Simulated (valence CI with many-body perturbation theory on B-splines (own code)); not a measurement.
## Which ion has this spectrum?

A relativistic CI+MBPT calculation for an atom or ion with 14 electrons gives these levels (eV):

| J | Parity | E | g |
| --- | --- | --- | --- |
| 0 | even | 0.0 |  |
| 1 | even | 869.8 | 1.48 |
| 2 | even | 881.0 | 1.15 |
| 2 | odd | 1100.8 | 1.49 |
| 1 | odd | 1132.0 | 1.04 |
| 2 | odd | 1147.9 | 0.75 |
| 1 | odd | 1209.3 | 0.89 |
| 2 | odd | 1364.2 | 1.27 |
| 3 | odd | 1366.8 | 1.09 |
| 1 | even | 1384.8 | 0.46 |
| 2 | even | 1394.5 | 1.10 |
| 3 | even | 1595.2 | 1.33 |
| 2 | even | 1613.2 | 1.03 |
| 2 | even | 1760.5 | 1.31 |

The energies are calculated, and their last digits are not significant.

Problem. Which is it?
A. Fr73+
B. Rn72+
C. U78+
D. Ac75+

Solution. D. Ac75+, ground level (3s^2 3p1/2^2) J=0.

Run time: the run behind this needed 2.2 min of wall time on one thread of Intel Xeon Platinum 8488C (Sapphire Rapids). The host was shared, so the time is rough.
